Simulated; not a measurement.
Consider the ligand exchange at the Al–C bond: `[AlH2][CH]1N[SiH2]1` + `O[SiH](O)O` → `O[SiH](O)[O][AlH2]` + `C1N[SiH2]1`.

Computed with an electronic-structure code on PBE0-D4/def2-TZVP structures; ΔE is electronic, products minus reactants. CBS: MP2 limit from def2 TZ/QZ plus the TZ coupled-cluster correction, frozen cores. DFT in def2-TZVPP. One conformer a species, not always the lowest.

CCSD(T)/CBS gives -1.56 eV.

Another level gave -1.43 eV. Which?
A. r2SCAN/def2-TZVPP
B. ωB97X-V/def2-TZVPP
C. PBE0/def2-TZVPP
D. PBE/def2-TZVPP

D. PBE -1.43, ωB97X-V -1.60, PBE0 -1.49, r2SCAN -1.55 eV.

Largest T1 diagnostic among the species: 0.013.

In def2-TZVPP, CCSD(T) changes the Hartree–Fock value by +0.25 eV (the triples alone add +0.05 eV) and MP2 changes it by +0.24 eV. From PBE to PBE0 (25 % exact exchange), in def2-TZVPP and without D4, ΔE moves by −0.07 eV.

CCSD(T)/CBS has its own doubt, a few kJ/mol and more with outer-core shells, so smaller differences from it don't rank the levels.

Wall-clock times of runs on species here: PBE0-D4/def2-TZVP vibrational analysis (3 runs), 72 s to 2.9 min each. They ran on 2 threads of Arm Neoverse V1 or Arm Neoverse V2 (where recorded). Some shared hosts; development build.
